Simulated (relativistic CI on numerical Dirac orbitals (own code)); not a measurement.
Radial parameters of Lr LXXX

Calculated at this level of theory: Dirac-Coulomb-Breit CI, orbitals from a KLI potential per configuration, model QED, unscaled Slater integrals (own radial code, finite nucleus).

Slater integrals F^k, G^k are unscaled and averaged over j, outside the closed core [Ne]; ζ comes from projecting the Hamiltonian with its Breit term on Σ l·s of the shell.

- 3s²3p⁶3d⁶: F^2(3d,3d) = 898450, F^4(3d,3d) = 580180, ζ(3d) = 1.0793e+06 cm⁻¹; <r>(3d) = 0.1135, <r^2>(3d) = 0.01493 (bohr units).
- 3s²3p⁵3d⁷: ζ(3p) = 9.3917e+06, F^2(3d,3d) = 897780, F^4(3d,3d) = 579720, F^2(3p,3d) = 785310, G^1(3p,3d) = 838410, G^3(3p,3d) = 556470, ζ(3d) = 1.0742e+06 cm⁻¹; <r>(3p) = 0.1234, <r^2>(3p) = 0.01785, <r>(3d) = 0.1136, <r^2>(3d) = 0.01495 (bohr units).
- 3s²3p⁴3d⁸: F^2(3p,3p) = 768890, ζ(3p) = 9.3916e+06, F^2(3d,3d) = 897080, F^4(3d,3d) = 579240, F^2(3p,3d) = 785010, G^1(3p,3d) = 838490, G^3(3p,3d) = 556400, ζ(3d) = 1.0692e+06 cm⁻¹; <r>(3p) = 0.1235, <r^2>(3p) = 0.01786, <r>(3d) = 0.1136, <r^2>(3d) = 0.01497 (bohr units).

Problem. Give the Racah parameters of the d shell in 3s²3p⁶3d⁶.

Solution. B = F²/49 − 5F⁴/441 = 11758 cm⁻¹ and C = 35F⁴/441 = 46046 cm⁻¹.

Averages of the first 10 configurations, taken without configuration mixing, which lowers the lowest level and can move excited configurations by several eV; other configurations of the list can lie among them:

```csv
Configuration,Parity,States,Average energy above the lowest level (eV)
3s²3p⁶3d⁶,even,210,549.7
3s²3p⁵3d⁷,odd,720,1869.9
3s²3p⁴3d⁸,even,675,3202.8
3s3p⁶3d⁷,even,240,3439.6
3p⁶3d⁸,even,45,6346.9
3s3p⁵3d⁸,odd,540,4757.1
3s²3p⁶3d⁵4s,even,504,4396.4
3s²3p⁶3d⁵4p,odd,1512,4998.0
3s²3p⁴3d⁷4s,even,3600,7022.8
3s²3p⁶3d⁵4d,even,2520,5513.5
```

Cost: the run behind this took 1.7 s of wall time on one thread (processor not recorded).
